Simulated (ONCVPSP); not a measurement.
# Pseudopotential generation for H (Z = 1): ONCV, PBE, fully relativistic.

H, optimised norm-conserving Vanderbilt (ONCV), made with ONCVPSP 4.0.1 (PBE, fully relativistic). Core none, reference 1s1. Waves: 1s: rc 1.40 bohr, ncon 3, nbas 8, qcut 8 1/bohr, 3 projectors, debl 3.1 Ha; p scattering state at 0.02 Ha: rc 1.35 bohr, ncon 4, nbas 8, qcut 6.3 1/bohr, 2 projectors, debl 2.5 Ha. Local part: polynomial inside 1.10 bohr (lpopt 5, dvloc0 3 Ha). Core correction: none.

Open shells are filled in proportion to 2j + 1.

All-electron outer shells of the reference configuration (PBE, scalar-relativistic, ld1.x):

```json
{"shell": "1s", "level (eV)": "-6.49", "outermost node (bohr)": "–", "outermost maximum (bohr)": "1.03"}
```

Question: Does the generator finish with these settings?

Answer: Yes, a potential is produced and its reference levels are reproduced.

Question: Estimate the cutoffs (Ha) at which the residual kinetic energy of the hardest occupied pseudo-wave falls to 1 and 0.1 mHa per electron.

Answer: 14 Ha and 20 Ha.

Question: Does the potential have ghost states?

Answer: No bound ghost flagged; no localised positive-energy state flagged.

Run time: the ONCVPSP run behind this took 3 s of wall time on one thread (processor not recorded).
